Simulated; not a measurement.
Pa11+, 80 electrons, occupied as [Hg] (the NIST ground configuration).

Calculated with a radial shooting solver on a logarithmic mesh with Libxc functionals: non-relativistic Kohn-Sham, TPSS, spin-polarised, spherical densities, point nucleus; meta-GGA in the generalised Kohn-Sham scheme; relativity is left out, which matters for an element this heavy.

Energy parts (hartree):
part                       energy
total                 -24982.4842
kinetic                24977.7353
electron-nucleus      -58800.3371
Hartree                 9261.5244
exchange-correlation    -421.4068

Orbitals (lengths in bohr, moments of r in powers of bohr; <r^-3> diverges for s and p1/2):
orbital  occ.  eigenvalue (hartree)      <r^2>  <r^-3>
1s          2             -3616.271  0.0003687       -
2s          2             -630.2306   0.005669       -
2p          6             -609.4976   0.004165   27170
3s          2             -162.4493    0.03422       -
3p          6             -152.3688    0.03125    6134
3d         10             -133.6067    0.02368    1114
4s          2             -44.96809     0.1544       -
4p          6             -40.33243     0.1553    1572
4d         10             -31.72432     0.1548   261.4
4f         14             -19.85446     0.1475   66.58
5s          2             -14.11274     0.6509       -
5p          6             -12.32214     0.7073   374.3
5d         10              -9.18502     0.8624   53.19
6s          2              -6.04792      2.457       -

The highest occupied level is 6s at -164.57 eV. Virial ratio -V/T = 2.00019.

Run time: the run behind this took 0.29 s of wall time on one thread (processor not recorded).
